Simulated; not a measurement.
Isolated molecules relaxed with PBE0-D4/def2-TZVP; ΔE leaves out vibrations. CBS: MP2 limit from def2 TZ/QZ plus the TZ coupled-cluster correction, frozen cores. Functionals use def2-TZVPP. One conformer a species, not always the lowest.

Consider the substitution at a C–C bond: `C=CC(=C)[SiH3]` + `OBS` → `C=CSBO` + `C=C[SiH3]`.

| species | PBE0-D4 energy (Eh) |
| --- | --- |
| `C=CC(=C)[SiH3]` | -446.43489 |
| `OBS` | -499.94611 |
| `C=CSBO` | -577.27033 |
| `C=C[SiH3]` | -369.09632 |

Work out ΔE.

ΔE = (-577.27033) + (-369.09632) − (-446.43489) − (-499.94611) = 0.01435 Eh = +37.7 kJ/mol. CCSD(T)/CBS gives +37.1 kJ/mol.

Largest T1 diagnostic among the species: 0.014.

Wall-clock times of runs on species here: PBE0-D4/def2-TZVP vibrational analysis (3 runs), 20 s to 2.7 min each. They ran on 2 to 4 threads of Arm Neoverse V2 (where recorded). Some shared hosts; development build.
